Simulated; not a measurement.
Starting geometry of a relaxation: Be2Br4, start arrangement: direct bond, ends eclipsed.

```xyz
6

Be     0.0000     0.0000    -0.9600
Be     0.0000     0.0000     0.9600
Br     1.8706     0.0000    -2.0400
Br    -1.8706     0.0000    -2.0400
Br     1.8706     0.0000     2.0400
Br    -1.8706     0.0000     2.0400
```
Charge 0, spin multiplicity 1.

Task: Does this structure survive relaxation with B3LYP (VWN5)-D3(BJ)/def2-TZVP, restricted as run, and what comes out?

Result: After 10 energy evaluations the energy has fallen by 347.9 kJ/mol and it ends as separated BeBr2 + BeBr2 (closest contact Br3···Br5 4.2 Å), SMILES [Br][Be][Br].[Br][Be][Br]. Against the start: No longer counted as bonds: Be1–Be2 (1.92 → 4.27 Å). The end point (D2h): probably a shallow saddle point (21i cm⁻¹; the relaxation kept the D2h symmetry of the start).

Final geometry:
```xyz
6

Be     0.0000     0.0000    -2.1367
Be     0.0000     0.0000     2.1367
Br     1.9537     0.0000    -2.1099
Br    -1.9537     0.0000    -2.1099
Br     1.9537     0.0000     2.1099
Br    -1.9537     0.0000     2.1099
```

Another start of this set ends 90.2 kJ/mol lower at this level (planar, 6 bonds (2 Be with 3 neighbours, 2 Br with 1 neighbour, 2 Br with 2 neighbours); D2h). Distances between the pieces and their soft modes are only loosely converged. Bonds are judged by distance (1.2 times the sum of covalent radii, 1.32 for bridging hydrogen, 1.5 where pieces are held stiffly; atoms across a flat four-ring of two O, N, S or halogen bridges, and doubly bridged s-block atoms, are not joined).
